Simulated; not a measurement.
[Cu(dth)(H2O)2]2+ (C₄H₁₄CuO₂S₂²⁺), relaxed as a doublet with UKS PBE-D4/def2-SVP, starting from the GFN2-xTB (ALPB water) geometry. Force threshold 0.03 eV/Å.

Start:

```xyz
23

Cu    1.129    0.342   -0.563
S    -0.807   -1.117   -0.877
C    -0.072   -2.651   -0.282
C    -1.875   -0.663    0.547
C    -1.120    0.003    1.672
S    -0.120    1.438    1.128
C    -1.318    2.406    0.180
H    -0.844   -3.416   -0.271
H     0.702   -2.930   -0.988
H     0.344   -2.518    0.709
H    -2.349   -1.579    0.897
H    -2.645   -0.014    0.135
H    -0.406   -0.670    2.144
H    -1.810    0.363    2.436
H    -1.580    1.910   -0.747
H    -0.851    3.363   -0.028
H    -2.195    2.566    0.800
O     2.864    1.330   -0.126
H     3.226    1.249    0.766
H     2.992    2.240   -0.423
O     1.994   -0.642   -2.099
H     2.958   -0.690   -2.023
H     1.784   -0.320   -2.986
```

```json
{"step": "1", "energy (eV)": "-74722.3663", "largest force component (eV/Å)": "0.927", "SCF passes": "28"}
{"step": "2", "energy (eV)": "-74722.5379", "largest force component (eV/Å)": "0.895", "SCF passes": "24"}
{"step": "3", "energy (eV)": "-74722.5662", "largest force component (eV/Å)": "0.913", "SCF passes": "23"}
{"step": "4", "energy (eV)": "-74722.6087", "largest force component (eV/Å)": "0.192", "SCF passes": "22"}
{"step": "5 (rejected)", "energy (eV)": "-74722.5704", "largest force component (eV/Å)": "0.421", "SCF passes": "27"}
{"step": "6", "energy (eV)": "-74722.6227", "largest force component (eV/Å)": "0.059", "SCF passes": "22"}
{"step": "7", "energy (eV)": "-74722.6315", "largest force component (eV/Å)": "0.085", "SCF passes": "22"}
{"step": "8", "energy (eV)": "-74722.6376", "largest force component (eV/Å)": "0.190", "SCF passes": "22"}
{"step": "9", "energy (eV)": "-74722.6421", "largest force component (eV/Å)": "0.175", "SCF passes": "22"}
{"step": "10", "energy (eV)": "-74722.6468", "largest force component (eV/Å)": "0.136", "SCF passes": "21"}
{"step": "11", "energy (eV)": "-74722.6499", "largest force component (eV/Å)": "0.122", "SCF passes": "22"}
{"step": "12", "energy (eV)": "-74722.6518", "largest force component (eV/Å)": "0.086", "SCF passes": "22"}
{"step": "13", "energy (eV)": "-74722.6529", "largest force component (eV/Å)": "0.118", "SCF passes": "21"}
{"step": "14", "energy (eV)": "-74722.6541", "largest force component (eV/Å)": "0.119", "SCF passes": "21"}
{"step": "15", "energy (eV)": "-74722.6549", "largest force component (eV/Å)": "0.087", "SCF passes": "21"}
{"step": "16", "energy (eV)": "-74722.6558", "largest force component (eV/Å)": "0.009", "SCF passes": "22"}
```

Force components are those of the run's own axes.

End:

Cartesian coordinates in Å:
```
Cu 1.047 0.274 -0.570
S -0.651 -1.300 -0.907
C 0.030 -2.787 -0.107
C -1.958 -0.725 0.256
C -1.406 -0.163 1.553
S -0.086 1.096 1.303
C -0.970 2.536 0.626
H -0.728 -3.592 -0.195
H 0.928 -3.067 -0.690
H 0.295 -2.618 0.953
H -2.637 -1.585 0.438
H -2.536 0.020 -0.329
H -0.932 -0.935 2.193
H -2.203 0.314 2.164
H -1.627 2.273 -0.224
H -0.192 3.255 0.306
H -1.562 2.983 1.451
O 2.362 1.834 -0.438
H 2.863 2.100 0.361
H 2.792 2.279 -1.198
O 2.164 -0.650 -2.007
H 3.143 -0.661 -2.028
H 1.863 -0.881 -2.910
```

By distances, no bond broke or formed. The bond that changes most is Cu1–S2, from 2.44 to 2.34 Å (atoms count from 1).

No frequencies were taken in this run, so the end may be a saddle point.

It took 78 s on 4 threads of Intel Xeon Platinum 8488C on a shared host.
